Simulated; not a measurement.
All-electron atom: Ru4+ in [Kr] 4d3 5s1 (not the ground configuration).

Method: Dirac Kohn-Sham, exchange-only PBE, spin-unpolarised, spherical densities, point nucleus; open shells fill j = l - 1/2 first; computed with a radial shooting solver on a logarithmic mesh with Libxc functionals.

Energy parts (eV):
total: -123139.694
kinetic: 128211.708
electron-nucleus: -295732.935
Hartree: 47907.683
exchange: -3526.151

Orbitals (lengths in bohr, moments of r in powers of bohr; r(90%) holds 90 % of the orbital's charge):
| orbital | occ. | eigenvalue (eV) | <1/r> | <r> | r(90%) |
|---|---|---|---|---|---|
| 1s1/2 | 2 | -21984.47 | 45.88 | 0.03343 | 0.0599 |
| 2s1/2 | 2 | -3209.871 | 10.49 | 0.1453 | 0.225 |
| 2p1/2 | 2 | -2970.369 | 10.47 | 0.1236 | 0.202 |
| 2p3/2 | 4 | -2839.435 | 9.921 | 0.1284 | 0.209 |
| 3s1/2 | 2 | -611.9791 | 3.626 | 0.4024 | 0.594 |
| 3p1/2 | 2 | -519.1378 | 3.528 | 0.3955 | 0.597 |
| 3p3/2 | 4 | -496.8960 | 3.395 | 0.4062 | 0.613 |
| 3d3/2 | 4 | -332.6722 | 3.219 | 0.3817 | 0.608 |
| 3d5/2 | 6 | -328.3334 | 3.184 | 0.3852 | 0.613 |
| 4s1/2 | 2 | -130.6672 | 1.381 | 0.9974 | 1.44 |
| 4p1/2 | 2 | -102.2573 | 1.272 | 1.068 | 1.57 |
| 4p3/2 | 4 | -98.5856 | 1.234 | 1.094 | 1.60 |
| 4d3/2 | 3 | -54.8923 | 0.9852 | 1.337 | 2.04 |
| 4d5/2 | 0 | -54.4085 | 0.9767 | 1.347 | 2.05 |
| 4f5/2 | 0 | -19.6468 | 0.4472 | 2.755 | 4.31 |
| 4f7/2 | 0 | -19.6392 | 0.4467 | 2.757 | 4.31 |
| 5s1/2 | 1 | -40.6718 | 0.5617 | 2.341 | 3.33 |
| 5p1/2 | 0 | -33.2315 | 0.4988 | 2.624 | 3.74 |
| 5p3/2 | 0 | -32.5814 | 0.4884 | 2.673 | 3.81 |
| 5d3/2 | 0 | -21.9393 | 0.3844 | 3.428 | 4.90 |
| 5d5/2 | 0 | -21.8491 | 0.3828 | 3.443 | 4.92 |
| 6s1/2 | 0 | -19.6672 | 0.3046 | 4.388 | 6.11 |

The highest occupied level is 5s1/2 at -40.672 eV. The configuration is held as typed, so some empty levels lie below it. The density falls to 0.001 e/bohr^3 at r = 3.51 bohr.

The calculation behind this took 0.15 s of wall time on one thread (processor not recorded).
